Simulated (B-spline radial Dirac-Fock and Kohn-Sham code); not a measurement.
# Sg: eigenvalues, ΔSCF and the reference

System: the Sg atom, [Rn] 5f14 6d4 7s2 (predicted ground configuration).

The density-functional columns are spherical, spin-unpolarised Dirac-Kohn-Sham results without Breit or QED terms: −ε is minus the orbital energy of the initial state and ΔSCF the difference of two total energies, and "half-occupied" is minus the orbital energy with half an electron removed (Slater transition state). The reference in the last column comes from ΔSCF Dirac-Fock with Breit, self-energy and vacuum polarisation, finite nucleus, configuration average. All numbers are from a radial atomic solver, in eV; a selection of levels is shown. For the 1s level of heavy atoms much of the gap between ΔSCF and the reference is the Breit and QED part, -1228.7 eV here; for other levels the error of the functional can be larger.

| level | PBE0 −ε | PBE −ε | LDA −ε | LDA ΔSCF | LDA half-occupied | Dirac-Fock |
| --- | --- | --- | --- | --- | --- | --- |
| K | 165361.1 | 165116.1 | 164999.4 | 165991.4 | 165993.2 | 164741.9 |
| L1 | 32775.6 | 32671.3 | 32650.0 | 32843.3 | 32843.1 | 32824.5 |
| L2 | 31822.8 | 31740.5 | 31728.6 | 31990.8 | 31990.6 | 31792.2 |
| L3 | 23850.4 | 23769.7 | 23766.4 | 23945.3 | 23945.1 | 23923.1 |
| M1 | 8661.9 | 8608.1 | 8602.3 | 8658.4 | 8658.3 | 8734.1 |
| M2 | 8209.4 | 8162.7 | 8159.8 | 8222.1 | 8221.9 | 8257.6 |
| M3 | 6302.6 | 6260.1 | 6259.3 | 6308.2 | 6308.0 | 6365.7 |
| M4 | 5597.7 | 5561.8 | 5561.9 | 5622.3 | 5622.1 | 5641.5 |
| M5 | 5250.6 | 5215.0 | 5215.1 | 5271.5 | 5271.3 | 5299.9 |
| N1 | 2402.5 | 2373.6 | 2371.0 | 2393.8 | 2393.7 | 2451.1 |
| N2 | 2186.3 | 2160.4 | 2159.2 | 2182.4 | 2182.3 | 2225.5 |
| N3 | 1653.9 | 1630.7 | 1629.8 | 1649.4 | 1649.2 | 1694.7 |
| N4 | 1316.0 | 1296.9 | 1296.8 | 1316.9 | 1316.8 | 1345.2 |
| N5 | 1225.1 | 1206.6 | 1206.5 | 1225.8 | 1225.7 | 1254.6 |
| N6 | 780.3 | 767.3 | 767.6 | 788.8 | 788.6 | 793.6 |
| N7 | 754.4 | 741.3 | 741.7 | 762.4 | 762.3 | 768.3 |
| O1 | 587.6 | 574.8 | 574.9 | 585.7 | 585.6 | 607.9 |
| O2 | 494.1 | 483.0 | 483.5 | 494.0 | 493.9 | 510.0 |
| O3 | 349.4 | 338.6 | 338.3 | 347.6 | 347.5 | 367.9 |
| O4 | 212.6 | 204.6 | 204.5 | 213.4 | 213.3 | 224.0 |
| O5 | 191.4 | 183.7 | 183.5 | 192.1 | 191.9 | 202.9 |
| O6 | 34.98 | 31.29 | 31.36 | 38.70 | 38.59 | 36.54 |
| O7 | 31.22 | 27.59 | 27.65 | 34.86 | 34.75 | 32.93 |
| P1 | 94.50 | 89.81 | 90.09 | 96.35 | 96.26 | 100.7 |
| P2 | 63.56 | 60.06 | 60.41 | 66.33 | 66.24 | 66.79 |
| P3 | 37.84 | 35.03 | 35.25 | 40.47 | 40.39 | 40.82 |
| P4,5 | 3.61 | 3.76 | 3.97 | 7.93 | 7.86 | 6.30 |
| Q1 | 7.75 | 6.87 | 7.06 | 10.39 | 10.35 | 8.15 |

Question: Order the estimates of the K (1s) level by their distance from the Dirac-Fock value, nearest first.
A. PBE0 −ε
B. PBE −ε
C. LDA −ε
D. LDA ΔSCF
E. LDA half-occupied

Answer: C (257.5 eV), B (374.2 eV), A (619.2 eV), D (1249.5 eV), E (1251.2 eV).

An eigenvalue near the reference for a deep level is a cancellation of errors: it lacks relaxation, carries self-interaction and omits Breit and QED terms.

Values without a named source are computed, but for edge energies of neutral atoms, which are taken from tables.
